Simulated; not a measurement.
Reactions of `B[AsH2]`.

Isolated molecules relaxed with PBE0-D4/def2-TZVP; ΔE leaves out vibrations. CBS: MP2 limit from def2 TZ/QZ plus the TZ coupled-cluster correction, frozen cores. This one scheme is used for every species. No spin–orbit coupling; open shells (•) take unrestricted orbitals. For As, Ga outer-core shells are correlated without core-valence functions, which leaves a few kJ/mol of doubt a bond. Scalar relativity is left out up to krypton. Each species was taken in one conformer, which may not be the lowest. Close contacts that the SMILES don't draw, and that count in the energies: Cl···B 2.08 Å in `BC(C)(F)Cl`.

Order these by ΔE at CCSD(T)/CBS, lowest first. (Estimate.)
A. `B[AsH2]` + `BNCC` → `BN(B)CC` + `[AsH3]`
B. `B[AsH2]` + `C[SiH2]CCCl` → `C[SiH2]C[AsH2]` + `BCCl`
C. `B[AsH2]` → `[AsH2]`• + `[BH2]`•
D. `B[AsH2]` + `N[SiH3]` → `[SiH3]N[AsH2]` + BH₃
E. `B[AsH2]` + `[GaH3]` → `[GaH2][AsH2]` + BH₃
F. `B[AsH2]` + `C#CC[SiH3]` → `BCC#C` + `[SiH3][AsH2]`
G. `B[AsH2]` + `COCN` → `BNCOC` + `[AsH3]`
H. `B[AsH2]` + `COC(C)(F)Cl` → `BC(C)(F)Cl` + `CO[AsH2]`

G (-28.8 kcal/mol), A (-18.2 kcal/mol), E (-9.2 kcal/mol), F (-2.5 kcal/mol), H (+0.5 kcal/mol), B (+3.3 kcal/mol), D (+14.5 kcal/mol), C (+84.8 kcal/mol).

Largest T1 diagnostic: 0.014, for `B[AsH2]`.

Wall times of runs on species here (3 to 14 atoms): PBE0-D4/def2-TZVP relaxation (22 runs), 1.4 to 70 s each; PBE0-D4/def2-TZVP vibrational analysis (18 runs), 1.7 s to 8.4 min each. They ran on 2 to 4 threads of various AMD EPYC, Arm Neoverse and Intel Xeon processors (where recorded). Some hosts were shared, so the times are rough. The program was a development build.
